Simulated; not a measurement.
Values are calculated unless marked as measured or tabulated.
All-electron atom: Mc VII in [Hg] 5f14 6p5 6d10 (not the ground configuration). Level of theory: scalar-relativistic Kohn-Sham, LDA (Slater exchange, Perdew-Wang correlation), spin-polarised, spherical densities, finite nucleus; open shells are filled with parallel spins first (spin-orbit coupling, left out, can overturn this in heavy ions); Fermi nuclear charge, rms radius 6.1 fm (estimated from 0.836 A^(1/3) + 0.57 fm) (a radial shooting solver on a logarithmic mesh with Libxc functionals).

Unscreened Slater integrals over Kohn-Sham orbitals (eV). They are taken over the spin-up orbitals.

| integral | value |
|---|---|
| F0(6d,6d) | 17.973 |
| F2(6d,6d) | 9.7996 |
| F4(6d,6d) | 6.7023 |
| F0(6d,6p) | 19.915 |
| F2(6d,6p) | 10.243 |
| G1(6d,6p) | 11.782 |
| G3(6d,6p) | 7.5162 |
| F0(6d,5f) | 22.016 |
| F2(6d,5f) | 7.1116 |
| F4(6d,5f) | 3.6478 |
| G1(6d,5f) | 2.2387 |
| G3(6d,5f) | 2.1395 |
| G5(6d,5f) | 1.7715 |
| F0(6p,6p) | 23.034 |
| F2(6p,6p) | 12.669 |
| F0(6p,5f) | 26.951 |
| F2(6p,5f) | 10.929 |
| G2(6p,5f) | 4.8670 |
| G4(6p,5f) | 3.9942 |
| F0(5f,5f) | 37.478 |
| F2(5f,5f) | 19.220 |
| F4(5f,5f) | 12.896 |
| F6(5f,5f) | 9.6221 |

Derived for the open shells (J is the average intra-shell exchange parameter used in DFT+U). 6p: J = F2/5 = 2.534 eV.

The run behind this took 0.55 s on one thread (processor not recorded).
